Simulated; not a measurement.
Reactions of `[CH3][In]([CH3])[SiH3]`.

Gas-phase electronic energies from the program, PBE0-D4/def2-TZVP geometries. CCSD(T)/CBS adds triple-zeta CCSD(T) − MP2 to the extrapolated MP2 energy (def2 sets, frozen cores). This one scheme is used for every species. Double bonds are as drawn, so ΔE can hold a change between cis and trans. Functionals use def2-TZVPP. Elements past krypton have def2 core potentials. For Ga, Ge, In outer-core shells are correlated without core-valence functions, which leaves a few kJ/mol of doubt a bond. Scalar relativity is left out up to krypton. One conformer a species, not always the lowest.

| reaction | PBE-D4 (eV) | CCSD/CBS(def2) (eV) | CCSD(T)/CBS(def2) (eV) |
| --- | --- | --- | --- |
| `[CH3][In]([CH3])[SiH3]` + H–F → `[CH3][In]([F])[SiH3]` + CH₄ | -1.24 | -1.19 | -1.17 |
| `[CH3][In]([CH3])[SiH3]` + `N[Si](N)(N)O` → `[CH3][In]([CH3])[NH2]` + `N[Si](N)(O)[SiH3]` | 0.81 | 0.91 | 0.87 |
| `[CH3][In]([CH3])[SiH3]` + `CC(C)(C)O[Si](Cl)(Cl)Cl` → `[SiH3]O[Si](Cl)(Cl)Cl` + `[CH3][In]([CH3])[C](C)(C)C` | -0.67 | -1.00 | -0.99 |
| `[CH3][In]([CH3])[SiH3]` → `[CH3][InH][CH3]` + `[SiH2]` | 2.90 | 2.74 | 2.80 |
| `[CH3][In]([CH3])[SiH3]` + `N/C=C\F` → `[CH3][InH][CH3]` + `N/C=C(\F)[SiH3]` | 0.32 | 0.29 | 0.29 |
| `[CH3][In]([CH3])[SiH3]` + HCl → `[CH3][In]([SiH3])[Cl]` + CH₄ | -1.74 | -1.78 | -1.75 |
| `[CH3][In]([CH3])[SiH3]` + `[F][AlH][CH2][GeH3]` → `[CH3][In]([F])[SiH3]` + `[CH3][AlH][CH2][GeH3]` | 0.73 | 0.88 | 0.88 |
| `[CH3][In]([CH3])[SiH3]` + `C[SiH2]CF` → trimethylindium + `FC[SiH2][SiH3]` | 0.51 | 0.53 | 0.52 |
| `[CH3][In]([CH3])[SiH3]` + `N=C(O)[SiH3]` → `N=C(O)[SiH2][SiH3]` + `[CH3][InH][CH3]` | 0.25 | 0.31 | 0.31 |
| `[CH3][In]([CH3])[SiH3]` + `N[CH2][GaH][OH]` → `[OH][GaH][CH2][SiH3]` + `[CH3][In]([CH3])[NH2]` | -0.88 | -1.16 | -1.17 |

Largest T1 diagnostic: 0.015, for `N=C(O)[SiH2][SiH3]`.

Wall-clock times of runs on species here (2 to 22 atoms): PBE-D4/def2-TZVPP single point (25 runs), 0.2 to 4.5 s each on 2 to 4 threads, plus one NVIDIA H100 GPU for 4 of the runs; PBE0-D4/def2-TZVP vibrational analysis (16 runs), 0.9 s to 6 min each on 2 to 4 threads. They ran on various AMD EPYC, Arm Neoverse and Intel Xeon processors (where recorded). Some hosts and some GPUs were shared, and the program was a development build.
